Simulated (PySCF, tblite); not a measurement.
Isomers of C6H12F2OSi. Calculated harmonic vibrations of the isolated species, GFN2-xTB (tblite), most abundant isotopes, no scaling. Against measured fundamentals such values can be off by several per cent, at times by over 20. Modes of hydrogen on silicon can be 10 to 20 % off. One conformer each.

Electronic energies: PBE0/pcSseg-1 single points on the GFN2-xTB geometries (PySCF, gas phase).

```tsv
SMILES	electronic energy, lowest = 0 (kJ/mol)
CCOC1(C(F)F)C[SiH2]C1	216.5
CO[C@](C)(/C=C(\C)F)[SiH2]F	117.6
CO[C@](C)(/C=C(/C)F)[SiH2]F	117.8
F[SiH2][C@@H]1CCCO[C@H](F)C1	0.0
COC1(CC(F)F)C[SiH2]C1	227.5
FC[C@@H]1C[C@H](F)OCC[SiH2]1	160.6
```

Question: How do GFN2-xTB zero-point energies change the relative energies?

Answer: 
| SMILES | ZPE (kJ/mol) | of it from modes above 1550 cm⁻¹ | electronic (kJ/mol) | with ZPE, lowest = 0 (kJ/mol) | lowest mode (cm⁻¹) | rings |
| --- | --- | --- | --- | --- | --- | --- |
| F[SiH2][C@@H]1CCCO[C@H](F)C1 | 453.1 | 205.1 | 0.0 | 0.0 | 37 | 1 |
| CO[C@](C)(/C=C(\C)F)[SiH2]F | 437.3 | 218.9 | 117.6 | 101.9 | 40 | 0 |
| CO[C@](C)(/C=C(/C)F)[SiH2]F | 436.9 | 219.0 | 117.8 | 101.6 | 48 | 0 |
| FC[C@@H]1C[C@H](F)OCC[SiH2]1 | 449.4 | 204.0 | 160.6 | 156.9 | 68 | 1 |
| CCOC1(C(F)F)C[SiH2]C1 | 442.1 | 206.5 | 216.5 | 205.5 | 48 | 1 |
| COC1(CC(F)F)C[SiH2]C1 | 441.8 | 205.8 | 227.5 | 216.3 | 43 | 1 |

The zero-point energies span 16.2 kJ/mol, from `CO[C@](C)(/C=C(/C)F)[SiH2]F` to `F[SiH2][C@@H]1CCCO[C@H](F)C1`. The lowest isomer stays, but the order above it changes.

Question: And how do the electronic energies of GFN2-xTB itself compare?

Answer: `F[SiH2][C@@H]1CCCO[C@H](F)C1` 0.0; `CO[C@](C)(/C=C(\C)F)[SiH2]F` 110.5; `CO[C@](C)(/C=C(/C)F)[SiH2]F` 114.9; `FC[C@@H]1C[C@H](F)OCC[SiH2]1` 194.3; `CCOC1(C(F)F)C[SiH2]C1` 258.1; `COC1(CC(F)F)C[SiH2]C1` 261.8 kJ/mol, lowest = 0. Against the energies above, taken from the same isomer `F[SiH2][C@@H]1CCCO[C@H](F)C1`, the largest difference is 41.6 kJ/mol.

Question: What do entropy and thermal enthalpy add at 298.15 K and 1 bar (rigid rotor, harmonic oscillator, one conformer each)?

Answer: 
| SMILES | point group | symmetry number | S (J/(mol K)) | H − H(0) (kJ/mol) | ZPE + H − H(0) − TS (kJ/mol) |
| --- | --- | --- | --- | --- | --- |
| F[SiH2][C@@H]1CCCO[C@H](F)C1 | C1 | 1 | 432.9 | 30.98 | 355.0 |
| CO[C@](C)(/C=C(\C)F)[SiH2]F | C1 | 1 | 475.9 | 37.64 | 333.1 |
| CO[C@](C)(/C=C(/C)F)[SiH2]F | C1 | 1 | 482.4 | 38.08 | 331.1 |
| FC[C@@H]1C[C@H](F)OCC[SiH2]1 | C1 | 1 | 428.0 | 31.14 | 352.9 |
| CCOC1(C(F)F)C[SiH2]C1 | C1 | 1 | 446.6 | 33.56 | 342.5 |
| COC1(CC(F)F)C[SiH2]C1 | C1 | 1 | 445.9 | 33.17 | 342.1 |

Wall-clock times with 22 atoms in the input: PBE0/pcSseg-1 NMR shielding in PySCF (6 runs), 2.4 to 3.1 min each. They ran on one thread of Intel Xeon at 2.5 GHz. The times give a sense of scale. The hosts were shared with other jobs, which can slow a run.
